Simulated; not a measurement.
Born–Oppenheimer molecular dynamics of C₃H₈OSi (13 atoms, charge 0, multiplicity 1). It starts from a relaxed structure.

The calculation used an electronic-structure code, UKS LDA/STO-3G.

| Item | Value |
| --- | --- |
| ensemble | NVT, Langevin thermostat |
| time step | 1 fs |
| steps asked | 400 |
| set temperature | 2000 K |
| friction | 0.001 /fs |
| temperature schedule | 100 steps to 2000 K, then 300 steps to 4000 K |
| seed | 935945 |

Frames 1 fs apart, positions in Å.

Velocities at 80 fs (Å/ps):

```
C 11.49 -1.34 9.83
Si -5.22 -0.70 -1.24
O -1.61 -9.96 -3.71
C 2.69 16.79 5.79
C 3.25 -16.79 -11.33
H -38.82 26.83 -52.53
H 5.27 21.37 42.53
H 10.53 8.02 29.19
H -26.07 11.55 35.67
H 18.08 16.21 53.35
H -59.45 30.38 6.09
H 29.47 -13.28 -65.39
H 7.48 -30.39 29.09
```

```xyz
13
Properties=species:S:1:pos:R:3 time_fs=80 energy_less_start_eV=1.363 T=1235
C -1.420 0.990 1.037
Si -0.183 -0.238 0.397
O -0.098 -1.741 1.286
C 0.475 -0.379 -1.385
C 1.436 0.352 -0.264
H -2.462 0.841 1.303
H -1.214 1.780 0.349
H -0.941 1.347 1.964
H 0.703 -2.170 0.694
H -0.265 0.269 -2.103
H 0.701 -1.294 -1.772
H 1.923 1.340 -0.422
H 2.258 -0.380 0.066
13
Properties=species:S:1:pos:R:3 time_fs=81 energy_less_start_eV=1.152 T=1381
C -1.407 0.988 1.047
Si -0.189 -0.240 0.396
O -0.099 -1.752 1.282
C 0.477 -0.360 -1.378
C 1.440 0.335 -0.275
H -2.502 0.866 1.246
H -1.213 1.808 0.387
H -0.932 1.355 1.992
H 0.670 -2.155 0.736
H -0.234 0.277 -2.039
H 0.648 -1.280 -1.774
H 1.950 1.325 -0.487
H 2.262 -0.406 0.092
13
Properties=species:S:1:pos:R:3 time_fs=82 energy_less_start_eV=1.079 T=1418
C -1.394 0.987 1.059
Si -0.194 -0.241 0.394
O -0.099 -1.761 1.277
C 0.476 -0.336 -1.368
C 1.444 0.316 -0.287
H -2.530 0.886 1.182
H -1.217 1.847 0.413
H -0.928 1.360 2.016
H 0.642 -2.143 0.778
H -0.181 0.276 -1.965
H 0.607 -1.300 -1.792
H 1.970 1.300 -0.549
H 2.256 -0.421 0.108
13
Properties=species:S:1:pos:R:3 time_fs=83 energy_less_start_eV=1.354 T=1272
C -1.381 0.987 1.071
Si -0.200 -0.244 0.393
O -0.102 -1.769 1.274
C 0.476 -0.312 -1.356
C 1.450 0.296 -0.298
H -2.538 0.901 1.115
H -1.225 1.891 0.432
H -0.932 1.360 2.034
H 0.638 -2.147 0.807
H -0.125 0.282 -1.899
H 0.573 -1.334 -1.815
H 1.979 1.264 -0.607
H 2.238 -0.421 0.115
13
Properties=species:S:1:pos:R:3 time_fs=84 energy_less_start_eV=1.486 T=1189
C -1.369 0.988 1.083
Si -0.206 -0.247 0.391
O -0.107 -1.775 1.271
C 0.476 -0.293 -1.341
C 1.457 0.277 -0.310
H -2.525 0.910 1.049
H -1.236 1.931 0.451
H -0.946 1.352 2.049
H 0.668 -2.170 0.816
H -0.086 0.319 -1.863
H 0.544 -1.357 -1.832
H 1.977 1.218 -0.656
H 2.213 -0.412 0.111
13
Properties=species:S:1:pos:R:3 time_fs=85 energy_less_start_eV=1.325 T=1236
C -1.358 0.992 1.094
Si -0.211 -0.251 0.390
O -0.114 -1.779 1.269
C 0.478 -0.279 -1.325
C 1.464 0.258 -0.321
H -2.490 0.911 0.989
H -1.244 1.961 0.474
H -0.968 1.339 2.064
H 0.717 -2.204 0.813
H -0.072 0.397 -1.867
H 0.520 -1.354 -1.840
H 1.966 1.167 -0.697
H 2.189 -0.405 0.099
13
Properties=species:S:1:pos:R:3 time_fs=86 energy_less_start_eV=1.369 T=1224
C -1.349 0.998 1.104
Si -0.215 -0.255 0.389
O -0.121 -1.782 1.267
C 0.479 -0.270 -1.308
C 1.470 0.240 -0.332
H -2.440 0.902 0.937
H -1.248 1.976 0.502
H -0.997 1.320 2.081
H 0.764 -2.236 0.810
H -0.065 0.499 -1.893
H 0.503 -1.325 -1.839
H 1.951 1.119 -0.726
H 2.171 -0.409 0.087
13
Properties=species:S:1:pos:R:3 time_fs=87 energy_less_start_eV=1.608 T=1124
C -1.341 1.006 1.111
Si -0.220 -0.259 0.388
O -0.128 -1.785 1.265
C 0.478 -0.263 -1.294
C 1.476 0.223 -0.342
H -2.388 0.880 0.895
H -1.246 1.976 0.536
H -1.033 1.298 2.104
H 0.790 -2.258 0.815
H -0.048 0.601 -1.919
H 0.494 -1.273 -1.829
H 1.939 1.080 -0.747
H 2.171 -0.431 0.080
13
Properties=species:S:1:pos:R:3 time_fs=88 energy_less_start_eV=1.749 T=1051
C -1.332 1.016 1.117
Si -0.223 -0.263 0.388
O -0.132 -1.788 1.262
C 0.473 -0.256 -1.282
C 1.480 0.206 -0.350
H -2.348 0.846 0.861
H -1.234 1.966 0.573
H -1.074 1.273 2.138
H 0.790 -2.265 0.834
H -0.013 0.683 -1.935
H 0.491 -1.209 -1.817
H 1.934 1.058 -0.765
H 2.189 -0.472 0.074
13
Properties=species:S:1:pos:R:3 time_fs=89 energy_less_start_eV=1.719 T=1072
C -1.322 1.027 1.121
Si -0.226 -0.268 0.389
O -0.135 -1.792 1.259
C 0.465 -0.249 -1.275
C 1.485 0.191 -0.356
H -2.327 0.803 0.834
H -1.210 1.954 0.608
H -1.120 1.243 2.179
H 0.764 -2.256 0.864
H 0.041 0.736 -1.933
H 0.492 -1.147 -1.812
H 1.939 1.057 -0.779
H 2.216 -0.524 0.063
13
Properties=species:S:1:pos:R:3 time_fs=90 energy_less_start_eV=1.586 T=1146
C -1.312 1.038 1.126
Si -0.228 -0.272 0.390
O -0.137 -1.797 1.256
C 0.452 -0.239 -1.271
C 1.490 0.174 -0.359
H -2.323 0.754 0.815
H -1.174 1.955 0.635
H -1.172 1.209 2.220
H 0.720 -2.237 0.899
H 0.109 0.753 -1.916
H 0.496 -1.103 -1.824
H 1.951 1.070 -0.785
H 2.244 -0.574 0.045
13
Properties=species:S:1:pos:R:3 time_fs=91 energy_less_start_eV=1.427 T=1241
C -1.303 1.047 1.131
Si -0.230 -0.275 0.391
O -0.140 -1.801 1.253
C 0.435 -0.227 -1.271
C 1.498 0.156 -0.360
H -2.323 0.705 0.806
H -1.129 1.976 0.652
H -1.228 1.169 2.254
H 0.678 -2.216 0.932
H 0.185 0.739 -1.883
H 0.503 -1.084 -1.859
H 1.966 1.088 -0.775
H 2.266 -0.616 0.019
```

Of the whole run (400 fs, mean temperature of the second half 1268 K): The schedule's set-point averaged 3333 K over the second half and the system 1268 K, so it lags behind the ramp. A run of 0.4 ps of so small a system gives no equilibrium averages. Limits of this set-up: minimal basis.

Time of the run: 16 min on 1 thread of Arm Neoverse V1, with other jobs on the host, peak memory 0.1 GiB.
